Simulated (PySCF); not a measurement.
Two species compared at the same levels of theory.

First species: Ga(CO)Cl3, CCl3GaO.
Geometry (PBE0-D3(BJ)/def2-SVP, Å), atoms numbered from 1 in this order:
```
atom  x, y, z in Å
Ga1    0.0604    0.0073   -0.8283
C2    -0.0713   -0.0432    1.4299
O3    -0.1260   -0.0862    2.5486
Cl4    2.2018   -0.0039   -0.9319
Cl5   -0.9930    1.8469   -1.1260
Cl6   -1.0088   -1.8168   -1.1616
```

Second species: C3H8Ge.
Z-matrix (Å and degrees, PBE0-D3(BJ)/def2-SVP geometry), rows numbered from 1:
```
C 
C   1  1.3357
C   2  1.4897  1  125.68
Ge  3  1.9717  2  111.82  1  -107.33
H   1  1.0927  2  121.51  3   178.40
H   1  1.0950  2  121.44  3    -1.65
H   2  1.0980  1  118.38  3  -178.15
H   3  1.1013  2  111.43  1    13.32
H   3  1.1026  2  111.22  1   133.43
H   4  1.5418  3  110.08  2  -177.00
H   4  1.5392  3  109.65  2    62.52
H   4  1.5411  3  109.68  2   -57.15
```

Levels: CAM-B3LYP/def2-SVPD for dipole moment, HOMO energy, LUMO energy, HOMO–LUMO gap, static isotropic polarisability and electronic spatial extent ⟨r²⟩ about the centre of nuclear charge; TDDFT CAM-B3LYP/def2-SVPD for lowest singlet excitation; TDA CAM-B3LYP/def2-SVPD for lowest triplet excitation (Tamm–Dancoff); ΔSCF CAM-B3LYP/def2-SVPD for vertical ionisation energy; PBE0-D3(BJ)/def2-SVP for rotational constant A and rotational constant C. Geometries: PBE0-D3(BJ)/def2-SVP. All species are isolated and taken at one optimised geometry, non-relativistic unless stated. Electronic properties by PySCF.

Dipoles, sizes and rotational constants follow the conformer. The torsions of the flexible species, by atom-mapped SMILES:
- `[CH2:1]=[CH:2][CH2:3][GeH3:4]`: C1–C2–C3–Ge4 -107°

Values for the first species:

| Property | Result |
| --- | --- |
| Dipole moment | 2.98 D |
| HOMO energy | -10.54 eV |
| LUMO energy | -1.63 eV |
| HOMO–LUMO gap | 8.91 eV |
| Lowest singlet excitation | 6.17 eV |
| Lowest triplet excitation (Tamm–Dancoff) | 5.82 eV |
| Static isotropic polarisability | 80.3 au |
| Vertical ionisation energy | 11.49 eV |
| Electronic spatial extent ⟨r²⟩ about the centre of nuclear charge | 1391 bohr² |
| Rotational constant A | 1.079 GHz |
| Rotational constant C | 1.054 GHz |

Q: Estimate the same properties for the second species, and the change in each.

A: 
```json
{"property": "dipole moment", "first": "2.98 D", "second": "0.47 D", "second less first": "-2.51 D"}
{"property": "HOMO energy", "first": "-10.54 eV", "second": "-8.42 eV", "second less first": "+2.12 eV"}
{"property": "LUMO energy", "first": "-1.63 eV", "second": "0.93 eV", "second less first": "+2.56 eV"}
{"property": "HOMO–LUMO gap", "first": "8.91 eV", "second": "9.35 eV", "second less first": "+0.44 eV"}
{"property": "lowest singlet excitation", "first": "6.17 eV", "second": "6.73 eV", "second less first": "+0.56 eV"}
{"property": "lowest triplet excitation (Tamm–Dancoff)", "first": "5.82 eV", "second": "4.20 eV", "second less first": "-1.62 eV"}
{"property": "static isotropic polarisability", "first": "80.3 au", "second": "71.6 au", "second less first": "-8.7 au"}
{"property": "vertical ionisation energy", "first": "11.49 eV", "second": "9.23 eV", "second less first": "-2.26 eV"}
{"property": "electronic spatial extent ⟨r²⟩ about the centre of nuclear charge", "first": "1391 bohr²", "second": "662 bohr²", "second less first": "-729 bohr²"}
{"property": "rotational constant A", "first": "1.079 GHz", "second": "14.784 GHz", "second less first": "+13.705 GHz"}
{"property": "rotational constant C", "first": "1.054 GHz", "second": "1.874 GHz", "second less first": "+0.820 GHz"}
```

On the first: The polarisability is 11.90 Å³ as a volume (1 au = 0.148185 Å³), or 0.84 au for each of the 96 electrons. The vertical singlet–triplet gap S1 − T1 is 0.35 eV (TDDFT singlet less Tamm–Dancoff triplet). The calculation is non-relativistic and has no spin–orbit coupling, an omission that weighs most on gallium.

On the second: The vertical singlet–triplet gap S1 − T1 is 2.53 eV (TDDFT singlet less Tamm–Dancoff triplet; S1: HOMO→LUMO, weight 0.58; T1: HOMO→LUMO, weight 0.41, beside HOMO→LUMO+1, weight 0.31). No computed singlet falls in the visible range (750 to 380 nm, 1.65 to 3.26 eV); S1 lies 3.47 eV above its blue end. The calculation is non-relativistic and has no spin–orbit coupling, an omission that weighs most on germanium.

Wall-clock times with 6 to 12 atoms in the input: PBE0-D3(BJ)/def2-SVP geometry optimisation (2 runs), 20 to 90 s each; TDDFT CAM-B3LYP/def2-SVPD (2 runs), 30 s to 3.2 min each. They ran on one thread of Intel Xeon Platinum 8259CL (where recorded). Each time covers all that its run computed. Some hosts were shared with other jobs.
